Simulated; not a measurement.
`C[Se][SiH2][Se]C` and `C[Se][SiH2]O` differ in one atom or group.

PBE0-D4/def2-TZVP geometries, multiplicity 1. Each molecule was computed in one conformer, which needn't be the lowest.

Scalar relativity is left out up to krypton.

```tsv
property	`C[Se][SiH2][Se]C`
LUMO energy (B3LYP/def2-TZVPP) / eV	-0.44
HOMO–LUMO gap (ωB97M-V/def2-TZVPP) / eV	10.24
size of the dipole moment (B3LYP/def2-TZVPP) / D	2.04
HOMO energy (B3LYP/def2-TZVPP) / eV	-6.38
HOMO–LUMO gap (PBE0/def2-TZVPP) / eV	6.37
LUMO energy (PBE/def2-TZVPP) / eV	-1.09
```

Q: What does the change do to each property? (An estimate is asked.)

A: Computed: 
```json
{"property": "LUMO energy (B3LYP/def2-TZVPP) / eV", "`C[Se][SiH2]O`": "-0.26", "shift": "0.18"}
{"property": "HOMO–LUMO gap (ωB97M-V/def2-TZVPP) / eV", "`C[Se][SiH2]O`": "10.51", "shift": "0.27"}
{"property": "size of the dipole moment (B3LYP/def2-TZVPP) / D", "`C[Se][SiH2]O`": "2.31", "shift": "0.27"}
{"property": "HOMO energy (B3LYP/def2-TZVPP) / eV", "`C[Se][SiH2]O`": "-6.42", "shift": "-0.04"}
{"property": "HOMO–LUMO gap (PBE0/def2-TZVPP) / eV", "`C[Se][SiH2]O`": "6.65", "shift": "0.28"}
{"property": "LUMO energy (PBE/def2-TZVPP) / eV", "`C[Se][SiH2]O`": "-0.89", "shift": "0.20"}
```

With PBE0 the HOMO falls by 0.06 eV and the LUMO rises by 0.24 eV, so the gap widens by about 0.30 eV. PBE moves the HOMO by -0.05 eV and ωB97M-V by -0.08 eV. Dipoles are sizes alone; their direction can turn.

B3LYP here is the variant with VWN-RPA as its local correlation; programs differ in this.

Spin–orbit coupling is left out; it splits and shifts lone-pair levels of the heavy atoms by tenths of an eV.

Positive LUMOs are unbound, so they and the gaps depend on the basis.

Wall-clock times of runs on species here (10 to 13 atoms): PBE0-D4/def2-TZVPP single point (2 runs), 2.5 to 3.9 s each on 2 to 4 threads, plus one NVIDIA H100 GPU for one of the runs; wB97M-V/def2-TZVPP single point (2 runs), 6 to 9.5 s each on 2 to 4 threads, plus one NVIDIA H100 GPU for one of the runs; PBE0-D4/def2-TZVP relaxation (2 runs), 50 to 55 s each on 2 to 4 threads, plus one NVIDIA H100 GPU for one of the runs. They ran on AMD EPYC 7R13 or Arm Neoverse V2. The hosts and some GPUs were shared with other jobs. The program was a development build.
